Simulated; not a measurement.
Reactions of `CN=CNC`.

Gas-phase electronic energies from the program, PBE0-D4/def2-TZVP geometries. CCSD(T)/CBS is the MP2 limit (def2-TZVPP, def2-QZVPP) plus CCSD(T) − MP2 in def2-TZVPP, frozen cores. Double bonds are as drawn, so ΔE can hold a change between cis and trans. Functionals use def2-TZVPP. B3LYP here is the variant with VWN-RPA as its local correlation; programs differ in this. def2 core potentials past Kr. For Br, Hf, Se outer-core shells are correlated without core-valence functions, which leaves a few kJ/mol of doubt a bond. Scalar relativity is left out up to krypton. Each species was taken in one conformer, which may not be the lowest.

| reaction | ωB97M-V (kJ/mol) | PBE0-D4 (kJ/mol) | B3LYP-D4 (kJ/mol) | PBE-D4 (kJ/mol) | CCSD(T)/CBS(def2) (kJ/mol) |
| --- | --- | --- | --- | --- | --- |
| `C/N=C/NC` + `[OH][Hf]([Cl])([Cl])[Cl]` → `C[O][Hf]([Cl])([Cl])[Cl]` + `CNC=N` | 25 | 24 | 20 | 23 | 24 |
| `C/N=C/NC` + `CCCCO` → `CCCCOC` + `CNC=N` | 20 | 22 | 19 | 22 | 22 |
| `C/N=C/NC` + HBr → `C/N=C\Br` + CH₃NH₂ | 42 | 41 | 37 | 33 | 35 |
| `C/N=C/NC` + `[AlH2][SeH]` → `C/N=C\[Se][AlH2]` + CH₃NH₂ | 52 | 51 | 47 | 44 | 41 |
| `C/N=C/NC` + `O=C1CCCN1` → N-methylpyrrolidone + `C/N=C\N` | -5 | -5 | -5 | -6 | -8 |
| `C/N=C/NC` + `O[SiH]([SiH3])Cl` → `C[Si](O)([SiH3])Cl` + `C/N=C\N` | -71 | -69 | -66 | -67 | -70 |

Largest T1 diagnostic: 0.014, for `C[O][Hf]([Cl])([Cl])[Cl]`.

Wall times of runs on species here: PBE0-D4/def2-TZVP vibrational analysis (12 runs), 3.5 s to 3.7 min each. They ran on 2 to 4 threads of various AMD EPYC, Arm Neoverse and Intel Xeon processors (where recorded), plus one NVIDIA H100 GPU for one of the runs. Some shared hosts and GPUs; development build.
